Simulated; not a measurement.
Results of a calculation; reference values are marked as such.
Species: the californium ion Cf3+. Configuration: [Rn] 5f7 7s1 7p1 (not the ground configuration). Code: a radial shooting solver on a logarithmic mesh with Libxc functionals. Model: Dirac Kohn-Sham, BLYP, spin-unpolarised, spherical densities, point nucleus; open shells are shared between the two j in proportion to 2j + 1.

Radial electron density D(r) = 4 pi r^2 rho(r):

r (bohr),D(r) (e/bohr)
0.0007037,21.65
0.0008192,26.16
0.0009613,31.80
0.001128,38.47
0.001324,46.26
0.001554,55.26
0.001809,64.96
0.002122,76.32
0.002491,88.72
0.002923,101.8
0.00343,115.2
0.004025,128.2
0.004686,139.4
0.005499,149.1
0.006453,155.6
0.007573,158.2
0.008887,156.8
0.01035,152.2
0.01214,145.4
0.01425,139.4
0.01672,137.1
0.01962,141.3
0.02284,152.0
0.0268,168.2
0.03145,184.0
0.03691,192.5
0.04332,189.1
0.05043,176.4
0.05918,161.6
0.06945,157.0
0.0815,167.4
0.09564,184.3
0.1122,189.2
0.1307,172.8
0.1533,142.6
0.1799,122.7
0.2111,126.4
0.2478,139.4
0.2885,136.5
0.3385,109.6
0.3972,75.68
0.4662,54.83
0.5471,48.91
0.6369,46.46
0.7474,39.70
0.877,30.34
1.029,22.46
1.208,16.77
1.406,12.21
1.65,7.815
1.936,4.393
2.272,2.368
2.667,1.433
3.129,0.9811
3.643,0.6512
4.275,0.3478
5.017,0.1411
5.887,0.04111
6.909,0.008155
8.043,0.001171

D(r) has 4 maxima, at r = 0.00776, 0.0384, 0.108, 0.262 bohr, and minima at 0.0165, 0.0673, 0.189 bohr, inside which lie 2.11, 10.79, 30.18 electrons.

Timing: the run behind this took 0.25 s on one thread (processor not recorded).
